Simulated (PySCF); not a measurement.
# C₆ coefficients of unlike pairs at PBE

Calculated with PySCF 2.14 from the dipole response of each species, C₆(A,B) = (3/π) ∫ α_A(iu) α_B(iu) du, in atomic units, from isotropic polarisabilities. For ions this is the dispersion term alone; charge-induced terms of lower order in 1/R come first.

```tsv
species	configuration	basis	relativity	α (bohr³)	C₆ (like pair)
Zn⁺	[Ar] 3d10 4s1 (2S)	def2-QZVPPD (11s6p5d4f2g)	none	17.97	75.91
P	[Ne] 3s2 3p3 (4S)	dyall-av2z (13s9p2d)	none	26.30	200.2
Rn	[Rn] (1S)	def2-QZVPPD with the def2 core potential (60 electrons) (8s7p5d4f1g)	core potential	35.73	442.0
V³⁺	[Ar] 3d2 (3F)	aug-cc-pVDZ (7s6p4d2f)	none	2.027	4.927
```

(1) Estimate C₆ for P with Zn⁺.

No spin-orbit coupling is included.

The other pairs:

| pair | C₆ |
| --- | --- |
| V³⁺, Rn | 40.50 |
| Rn, P | 294.9 |
| V³⁺, P | 25.04 |
| V³⁺, Zn⁺ | 15.93 |
| Rn, Zn⁺ | 181.0 |

Results:

(1) The integral gives 122.1. The combination rule 2 C_A C_B / (C_A α_B/α_A + C_B α_A/α_B) gives 122.6 and the geometric mean 123.3.
